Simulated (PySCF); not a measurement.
Structure from NMR data

Molecular formula: C₅H₁₄OSi₂. Simulated spectra:

$^{1}$H NMR (500 MHz, computed): δ 6.23 (m, 1H), 5.43 (m, 1H), 5.31 (m, 1H), 5.10 (s, 3H), 1.73 (d, 2H), 0.10 (s, 6H).

$^{13}$C{$^{1}$H} NMR (computed): δ 143.8 (CH), 121.2 (CH2), 31.4 (CH2), 1.3 (CH3).

PySCF calculation with shieldings: GIAO PBE0/pcSseg-1 and coordinates at the GFN2-xTB level; one averaged value for each set of equivalent atoms, isolated molecule, one computed conformer, non-relativistic Hamiltonian.

References, each an isolated molecule treated in the same way: $^{1}$H, $^{13}$C vs TMS.

What is the structure?

Answers


- The formula gives 1 degree of unsaturation (no ring in the answer).
- 4 carbon signals for 5 carbons: some carbons are equivalent by symmetry or fast rotation.
- Carbon types of the structure: 1 × CH, 2 × CH2, 2 × CH3, leaving 3 H on heteroatoms.
- δC 143.8: alkene CH; an sp2 carbon of a C=C bond.
- δC 121.2: terminal =CH2 carbon; the olefinic region.
- δC 1.3: methyl carbon bonded to Si; an electropositive neighbour leaves it electron-rich and shielded.
- δH 6.23: hydrogen on an alkene CH; attached to an sp2 carbon and in the plane of the double bond.
- δH 5.43, 5.31: hydrogen on a terminal =CH2 carbon; olefinic region.
- δH 1.73: hydrogen on an allylic sp3 CH2 bonded to Si; allylic position.
- δH 0.10: hydrogen on a methyl carbon bonded to Si; an electropositive neighbour shields it, as in TMS itself.

These data were computed for SMILES C=CC[Si](C)(C)O[SiH3].

This is the structure that produced the data.

Shifts are as computed. Against solution values, carbons near 30 ppm lie about +3 ppm off and those near 130 ppm about +5 ppm. Of 1211 compounds with measured shifts, 218 miss one by over three times the rms of a fit or turn the order of signals round; such compounds aren't used in these exercises. No couplings were computed; multiplicities are counted from neighbouring protons, with m where these are inequivalent, close in shift, in a saturated or five-membered ring or joined by F or P, and br s for small geminal =CH2 splittings.

Timing: the PBE0/pcSseg-1 NMR shielding run behind this (22 atoms in its input) took 83 s (wall time) on one thread of Arm Neoverse N1, with a peak memory of 1 GiB. The host was shared with other jobs, which can slow a run.
